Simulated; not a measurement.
A made-up structure of C$_{2}$H$_{5}$NSi, singlet:

```
9
angstrom
C -0.1948 1.3459 -1.0162
C -0.0783 0.3480 -0.1511
N 0.9063 -0.1436 0.7137
Si -0.4422 -1.2064 0.7013
H -1.1132 1.4839 -1.5698
H 0.6139 2.0503 -1.1862
H -0.7823 1.1330 -0.2592
H -0.3771 -2.4879 -0.0389
H -1.2180 -1.3285 1.9550
```

It is relaxed with PBE-D4/def2-SVP and then PBE0-D4/def2-TZVP. Atoms count as bonded within 1.22 times the sum of their covalent radii (H–H: 0.88 Å). The end point is not checked to be a true minimum.

Task: Does its bonding change? (A judgement: the text doesn't fix the answer.)

Result: By the calculation: Yes. Formed: none; broken: C2–H7.

Where it ends: The first stage lowers the energy by 4.64 eV in 11 steps. It ends as C₂H₅NSi (CC1=N[SiH2]1):
```csv
atom,x (Å),y (Å),z (Å)
C1,-0.3526,1.4421,-0.8471
C2,-0.1037,0.2015,-0.0846
N3,0.9579,-0.2667,0.4459
Si4,-0.4337,-1.3611,0.7141
H5,-0.7454,1.1973,-1.8369
H6,0.5679,2.0216,-0.9473
H7,-1.1133,2.0416,-0.3412
H8,-0.4664,-2.6361,-0.0318
H9,-0.9964,-1.4457,2.0776
```

For scale, one of the runs: PBE0-D4/def2-TZVP relaxation, 160 basis functions, launched by `dft run in.yaml --threads 2 --pin off --events-out ev --progress --plain --max-ram 4352MiB`. Hardware: 2 CPU threads of an Arm Neoverse V2, shared host. Wall time about 24 s.
